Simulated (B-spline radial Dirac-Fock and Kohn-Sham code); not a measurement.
**Sg 6s: cross section and angular parameters**

System: atomic seaborgium, configuration [Rn] 5f14 6d4 7s2 (predicted ground configuration); threshold 96.06 eV (orbital energy of the model). Model: Dirac-Hartree-Slater photoionisation with a Latter tail; cross sections with all multipoles, angular parameters from the dipole term and its interference with E2. Program: an atomic code on a B-spline grid.

For linearly polarised light dσ/dΩ = σ/(4π) [1 + β P₂(cos θ) + (δ + γ cos²θ) sin θ cos φ], with θ from the polarisation vector and φ the angle between the beam and the projection of the electron momentum on the plane normal to the polarisation.

```
hν (eV)  σ (kb)       β       γ
    126     175  -0.378   0.183
    139     136  -0.518   0.120
    140     133  -0.527   0.115
    300    29.4  -0.487  -0.042
    369    21.4  -0.255   0.029
    400    19.0  -0.166   0.064
    446    16.3  -0.050   0.114
    568    11.6   0.210   0.235
    708    8.60   0.438   0.361
    776    7.58   0.524   0.413
    800    7.27   0.551   0.431
    805    7.20   0.556   0.434
    902    6.14   0.652   0.496
   1000    5.31   0.732   0.550
   2050    1.84   1.152   0.816
 2984.4    1.03   1.299   0.835
   3320   0.871   1.336   0.824
   4800   0.480   1.443   0.727
   5410   0.393   1.472   0.672
 8047.8   0.199   1.552   0.424
 9251.7   0.157   1.576   0.323
   9330   0.154   1.578   0.317
   9770   0.143   1.586   0.283
  12900       ?       ?       ?
  15000  0.0660   1.645  -0.028
```

Q: Give the values at 12900 eV.

A: σ = 0.0870 kb, β = 1.627, γ = 0.076.

Values without a named source are computed, but for edge energies of neutral atoms, which are taken from tables.
